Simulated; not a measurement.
All-electron atom: Hs4+ in [Rn] 5f14 6d4 (the NIST ground configuration). Method: scalar-relativistic Kohn-Sham, SCAN, spin-unpolarised, spherical densities, finite nucleus; meta-GGA in the generalised Kohn-Sham scheme; Fermi nuclear charge, rms radius 5.97 fm (estimated from 0.836 A^(1/3) + 0.57 fm); computed with a radial shooting solver on a logarithmic mesh with Libxc functionals.

Unscreened Slater integrals over Kohn-Sham orbitals (hartree).

integral      value
F0(6d,6d)   0.51584
F2(6d,6d)   0.28109
F4(6d,6d)   0.19027
F0(6d,5f)   0.63543
F2(6d,5f)   0.19687
F4(6d,5f)  0.099787
G1(6d,5f)  0.074316
G3(6d,5f)  0.064856
G5(6d,5f)  0.051754
F0(6d,6p)   0.58296
F2(6d,6p)   0.29304
G1(6d,6p)   0.33117
G3(6d,6p)   0.20989
F0(6d,6s)   0.61377
G2(6d,6s)   0.15907
F0(5f,5f)    1.1333
F2(5f,5f)   0.57456
F4(5f,5f)   0.38134
F6(5f,5f)   0.28264
F0(5f,6p)   0.81869
F2(5f,6p)   0.33553
G2(5f,6p)   0.17339
G4(5f,6p)   0.13562
F0(5f,6s)   0.96272
G3(5f,6s)   0.26347
F0(6p,6p)   0.70168
F2(6p,6p)   0.38707
F0(6p,6s)   0.76927
G1(6p,6s)   0.46034
F0(6s,6s)   0.87401

Derived for the open shells (J is the average intra-shell exchange parameter used in DFT+U). 6d: Racah B = F2/49 - 5 F4/441 = 0.003579 hartree, C = 35 F4/441 = 0.01510 hartree, C/B = 4.22, F4/F2 = 0.677, J = (F2 + F4)/14 = 0.03367 hartree.

The run behind this needed 0.22 s (wall time) on one thread (processor not recorded).
